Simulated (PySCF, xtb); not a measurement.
B(H)(F)2(HOMe) (CH₅BF₂O), SMILES CO.FBF (of its parts, which are bonded in the computed structure), neutral, multiplicity 1.

Geometry: PBE0-D3(BJ)/def2-SVP. The structure was generated by enumeration; whether it is a known compound was not checked.

Level of theory: IEF-PCM-PBE0/def2-SVP (PySCF).

The values are the electrostatic part of the solvation free energy, E(continuum) − E(gas) at the gas-phase geometry, in a cavity of scaled van der Waals radii (PySCF's table); cavitation and dispersion terms are not included. In vacuum the orbital gap is 9.49 eV. The dipole moment in vacuum is 4.89 D.

```json
[
 {"solvent": "water", "ε": "78.36", "ΔG(elec) (kcal/mol)": "-10.2", "dipole (D)": "5.67", "gap (eV)": "10.81"},
 {"solvent": "acetone", "ε": "20.49", "ΔG(elec) (kcal/mol)": "-9.6", "dipole (D)": "5.63", "gap (eV)": "10.74"},
 {"solvent": "ethylethanoate", "ε": "5.99", "ΔG(elec) (kcal/mol)": "-7.9", "dipole (D)": "5.50", "gap (eV)": "10.53"}
]
```

For comparison, GFN2-xTB/ALPB(water) (xtb, at the GFN2-xTB geometry, all terms of that model) gives -11.0 kcal/mol.
